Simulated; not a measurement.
Results of a calculation; reference values are marked as such.
The table gives one normalised radial function P(r) = r R(r) (large component) of Cm2+ in [Rn] 5f8 (r in bohr). Code: a radial shooting solver on a logarithmic mesh with Libxc functionals. Model: Dirac Kohn-Sham, PBE, spin-unpolarised, spherical densities, finite nucleus; open shells fill j = l - 1/2 first; Fermi nuclear charge, rms radius 5.8153 fm.

r,P
0.0008136,0.0000
0.0009471,0.0000
0.001094,0.0000
0.001273,0.0000
0.001471,0.0001
0.001712,0.0001
0.001977,0.0001
0.002283,0.0002
0.002658,0.0003
0.00307,0.0005
0.003574,0.0007
0.004128,0.0010
0.004805,0.0016
0.005549,0.0023
0.00646,0.0036
0.007461,0.0052
0.008616,0.0077
0.01003,0.0115
0.01158,0.0166
0.01349,0.0244
0.01558,0.0348
0.01813,0.0501
0.02094,0.0699
0.02438,0.0978
0.02815,0.1324
0.03251,0.1759
0.03785,0.2318
0.04371,0.2934
0.05089,0.3638
0.05877,0.4294
0.06842,0.4864
0.07902,0.5150
0.09199,0.5009
0.1062,0.4298
0.1227,0.2929
0.1428,0.0791
0.165,-0.1689
0.192,-0.4355
0.2218,-0.6366
0.2582,-0.7296
0.2982,-0.6593
0.3471,-0.4049
0.4009,-0.0248
0.463,0.4202
0.539,0.8603
0.6225,1.1598
0.7246,1.2923
0.8369,1.2400
0.9743,1.0442
1.125,0.7936
1.31,0.5298
1.513,0.3237
1.747,0.1766
2.034,0.0816
2.349,0.0342
2.734,0.0116
3.158,0.0035
3.676,0.0008
4.246,0.0002
4.943,0.0000
5.708,0.0000

Which n and l does it have? It may be an empty orbital.

Answer. n = 5, l = 2: the number of nodes gives n - l - 1 = 2, the rise at small r points to l (this Dirac orbital starts outside the nucleus as r^gamma with gamma = sqrt((l + 1)^2 - (Z/c)^2) = 2.92; the j = 5/2 orbital of l + 1 starts with the same power, but with a smaller coefficient, and then steepens), and the extent must fit the shell. The curve is that of 5d5/2; the two j differ most near the nucleus, where j = l - 1/2 has the larger amplitude, and in heavy atoms j = l - 1/2 is also the more compact. 5d5/2: eigenvalue -124.65 eV, 2 radial nodes at r = 0.150, 0.404 bohr, <r> = 0.820 bohr, 90 % of the charge inside 1.19 bohr.

The run behind this took 0.19 s of wall time on one thread (processor not recorded).
